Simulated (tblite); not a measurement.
C5H7ClF2 (charge +1 and doublet state).
Atom-mapped SMILES: `[CH2+:1][CH:2][C@@H:3]([Cl:4])[CH2:5][CH:6]([F:7])[F:8]` (hydrogens: H9, H10 on C1; H11 on C2; H12 on C3; H13, H14 on C5; H15 on C6)

A start from a force field or distance geometry was refined with tblite 0.8.0, GFN2-xTB geometry optimisation, gas phase. Values at the start:

| coordinate | start |
| --- | --- |
| C1–C2 | 1.431 Å |
| C1–H9 | 1.095 Å |
| C1–H10 | 1.094 Å |
| C2–C3 | 1.491 Å |
| C2–H11 | 1.088 Å |
| C3–Cl4 | 1.783 Å |
| C3–C5 | 1.510 Å |
| C3–H12 | 1.113 Å |
| C5–C6 | 1.512 Å |
| C5–H13 | 1.116 Å |
| C5–H14 | 1.095 Å |
| C6–F7 | 1.379 Å |
| C6–F8 | 1.382 Å |
| C6–H15 | 1.119 Å |
| C1–C2–C3 | 119.3° |
| C2–C3–Cl4 | 109.1° |
| C2–C3–C5 | 107.7° |
| C3–C5–C6 | 106.1° |
| Cl4–C3–C5 | 112.7° |
| C5–C6–F7 | 108.2° |
| C5–C6–F8 | 111.1° |
| F7–C6–F8 | 105.3° |
| C1–C2–C3–Cl4 | 58° |
| C2–C3–C5–C6 | -60° |
| C3–C5–C6–F7 | 180° |

How do these coordinates change at the GFN2-xTB level?

| coordinate | GFN2-xTB (Å or °) | change |
| --- | --- | --- |
| C1–C2 | 1.336 | -0.095 |
| C6–F7 | 1.334 | -0.045 |
| C6–F8 | 1.345 | -0.037 |
| C5–C6 | 1.548 | +0.036 |
| C5–H13 | 1.092 | -0.024 |
| C1–H9 | 1.079 | -0.016 |
| C6–H15 | 1.104 | -0.015 |
| C1–H10 | 1.080 | -0.014 |
| C3–C5 | 1.522 | +0.012 |
| C3–Cl4 | 1.788 | +0.005 |
| C2–H11 | 1.085 | -0.003 |
| C3–H12 | 1.110 | -0.003 |
| C2–C3 | 1.490 | -0.001 |
| C5–H14 | 1.094 | -0.001 |
| C2–C3–C5 | 115.8 | +8.1 |
| C1–C2–C3 | 125.8 | +6.5 |
| C2–C3–Cl4 | 114.7 | +5.6 |
| C3–C5–C6 | 111.6 | +5.5 |
| F7–C6–F8 | 107.8 | +2.5 |
| Cl4–C3–C5 | 111.1 | -1.6 |
| C5–C6–F8 | 110.3 | -0.8 |
| C5–C6–F7 | 108.8 | +0.6 |
| C1–C2–C3–Cl4 | 22 | -36 |
| C3–C5–C6–F7 | -172 | +8 |
| C2–C3–C5–C6 | -62 | -2 |

The energy falls by 15.6 kcal/mol over 87 L-BFGS steps, the largest force on an atom goes from 4.66 to 0.007 eV/Å, and the atoms move by 0.257 Å rms after alignment. The bond that changes most is C1–C2 (ends: carbon bonded to C and 2 H; carbon bonded to 2 C and H), which shortens by 0.095 Å. Bonds longer at the end by more than 0.005 Å: 2 of 14; shorter: 7. Among the dihedrals that turn most is C1–C2–C3–Cl4, from 58° to 22°. Rotational constants go from 2582, 1186, 967.2 to 2542, 1114, 952.5 MHz.

Time: 0.37 s wall. Hardware: one thread, AMD EPYC 9R45 (x86_64), no GPU (shared host).

Its GFN2-xTB frequencies are all real (lowest 37 cm⁻¹).

One conformer stands for the species.

All values are computed, not measured.
